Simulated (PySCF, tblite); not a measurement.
C₇H₁₁NOSi.
Bonds: C1–C2 (double), C2–C3, C3–C4 (aromatic), C4–N5 (aromatic), N5–C6 (aromatic), C6–C7, C7–C8, C8–Si9, C6–O10 (aromatic), C3–O10 (aromatic). Hydrogens: H11, H12 on C1; H13 on C2; H14 on C4; H15, H16 on C7; H17, H18 on C8; H19, H20, H21 on Si9.

Jobs on this species (21 atoms, 82 electrons) with PySCF (density fitting) and tblite. Hardware of each: one thread of an Arm Neoverse V2, shared host. The host was shared with other jobs, so the times are rough.

```tsv
level and settings	work	basis functions	SCF cycles	wall time
GFN2-xTB	L-BFGS relaxation	–	–	–
GFN2-xTB	Hessian by finite differences	–	–	–
PBE0/pcSseg-1	shieldings, ring-centre shieldings, charges and field gradients	232	14	40 s
```

Task: Fill in the missing figures.

Result: 

---

Compound: C2H10N2O2Si2.
SMILES: `N[Si@@H]1COC[Si@@H](O)N1`

Jobs on this species (18 atoms, 80 electrons) with PySCF (density fitting) and tblite. Hardware of each: an Arm Neoverse N1 with one thread, shared host. Times come from a shared host and carry two figures at best.

| level and settings | work | basis functions | SCF cycles | wall time |
| --- | --- | --- | --- | --- |
| GFN2-xTB | Hessian by finite differences | – | – | – |
| PBE0/pcSseg-1 | shieldings, ring-centre shieldings, charges and field gradients, density and orbital grids written | 200 | 14 | 75 s |
| GFN2-xTB | L-BFGS relaxation | – | – | – |

Fill in the missing figures.

---

Species: C4H11BOSi2.
SMILES: `B[Si@](O)(C#CC)C[SiH3]`

Jobs on this species (19 atoms, 76 electrons) with PySCF (density fitting) and tblite. Hardware of each: one thread of an Arm Neoverse V1 (shared host). The host was shared with other jobs, so the times are rough.

| level and settings | work | basis functions | SCF cycles | wall time |
| --- | --- | --- | --- | --- |
| GFN2-xTB | L-BFGS relaxation | – | – | – |
| GFN2-xTB | Hessian by finite differences | – | – | – |
| PBE0/pcSseg-1 | shieldings, charges and field gradients | 205 | 14 | 46 s |

Q: Fill in the missing figures.

A: 

---

Species: C6H11F3O.
SMILES: `CCOC(C)(C)C(F)(F)F`

Jobs on this species (21 atoms, 82 electrons) with PySCF (density fitting) and tblite. Hardware of each: one thread of an AMD EPYC (shared host). Times come from a shared host and carry two figures at best.

```tsv
level and settings	work	basis functions	SCF cycles	wall time
PBE0/pcSseg-1	shieldings, charges and field gradients, density and orbital grids written	225	?	?
GFN2-xTB	L-BFGS relaxation	–	–	–
GFN2-xTB	Hessian by finite differences	–	–	–
```

Question: Fill in the missing figures.

Answer: 
- PBE0/pcSseg-1; shieldings, charges and field gradients, density and orbital grids written: 2.4 min, 14 SCF cycles
